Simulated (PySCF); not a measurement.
One formula, C8H11BO, several structures.

PySCF, CAM-B3LYP/def2-SVPD, density fitting, gas phase; each molecule at its own PBE0-D3(BJ)/def2-SVP geometry, one conformer. Singlet excitations by full TDDFT with frozen cores, triplets by Tamm–Dancoff TDDFT and ionisation energies by ΔSCF, from the lowest of the holes tried. 

Torsions of the conformers computed, which needn't be the lowest (atom-mapped SMILES):
- `[CH3:1][CH2:2][O:3][BH:4][c:5]1[cH:6][cH:7][cH:8][cH:9][cH:10]1`: C1–C2–O3–B4 -107°, C2–O3–B4–C5 177°, O3–B4–C5–C6 180°
- `[CH2:1]=[CH:2][CH2:3][B:4]([CH3:5])[c:6]1[cH:7][cH:8][cH:9][o:10]1`: C1–C2–C3–B4 -91°, C2–C3–B4–C5 -83°, C3–B4–C6–C7 -174°
- `[CH3:1][CH2:2][CH2:3][C:4]#[C:5][C:6]#[C:7][BH:8][O:9][CH3:10]`: C1–C2–C3–C4 -179°, C7–B8–O9–C10 180°
- `[CH3:1][O:2][C:3]1=[CH:4][CH:5]=[CH:6][CH:7]=[CH:8][B:9]1[CH3:10]`: C1–O2–C3–C4 0°

The conformers of `c1coc(B2CCCC2)c1` aren't listed.

Reference: `CCOBc1ccccc1`, with HOMO energy -8.42 eV, LUMO energy -0.10 eV, lowest singlet excitation 5.11 eV, lowest triplet excitation 3.82 eV, mean polarisability 113.6 au and vertical ionisation energy 9.05 eV.

Changes against it:

```
       molecule  Δ electronic energy (kcal/mol)  Δ HOMO energy (eV)  Δ LUMO energy (eV)  Δ lowest singlet excitation (eV)  Δ lowest triplet excitation (eV)  Δ mean polarisability (au)  Δ vertical ionisation energy (eV)
   CCCC#CC#CBOC                           +77.6               +0.26               -0.41                             -1.29                             -0.46                       +19.9                              -0.24
COC1=CC=CC=CB1C                           +49.1               +1.01               -0.44                             -0.93                             -1.21                        +8.1                              -1.09
```

Rows whose labels were lost:

```json
{"row": "P", "Δ electronic energy (kcal/mol)": "+32.7", "Δ HOMO energy (eV)": "+0.28", "Δ LUMO energy (eV)": "-0.13", "Δ lowest singlet excitation (eV)": "+0.04", "Δ lowest triplet excitation (eV)": "-0.43", "Δ mean polarisability (au)": "-4.7", "Δ vertical ionisation energy (eV)": "-0.23"}
{"row": "Q", "Δ electronic energy (kcal/mol)": "+49.3", "Δ HOMO energy (eV)": "+0.40", "Δ LUMO energy (eV)": "-0.21", "Δ lowest singlet excitation (eV)": "-0.23", "Δ lowest triplet excitation (eV)": "-0.46", "Δ mean polarisability (au)": "-1.0", "Δ vertical ionisation energy (eV)": "-0.41"}
```

Task: Which row belongs to which of `C=CCB(C)c1ccco1` and `c1coc(B2CCCC2)c1`?

Result: P = `c1coc(B2CCCC2)c1` and Q = `C=CCB(C)c1ccco1`. P and Q are told apart most clearly by the electronic energy (+32.7 against +49.3 kcal/mol).

Task: Which row has the smallest HOMO–LUMO gap and which the largest, and does the HOMO or the LUMO shift more there?

Result: Smallest, counted from the reference: `COC1=CC=CC=CB1C`, -1.45 eV (HOMO +1.01, LUMO -0.44), the larger shift being that of the HOMO. Largest: P, -0.41 eV (HOMO +0.28, LUMO -0.13), the larger shift being that of the HOMO. The gap of the reference itself lies above all of them.

Cost: 5 timed runs behind this (TDDFT CAM-B3LYP/def2-SVPD; inputs of 21 atoms) needed 4.8 to 9.5 min of wall time each (median 6.9 min), on one thread of Arm Neoverse V1 or Arm Neoverse V2. The hosts were shared with other jobs, which can slow a run.
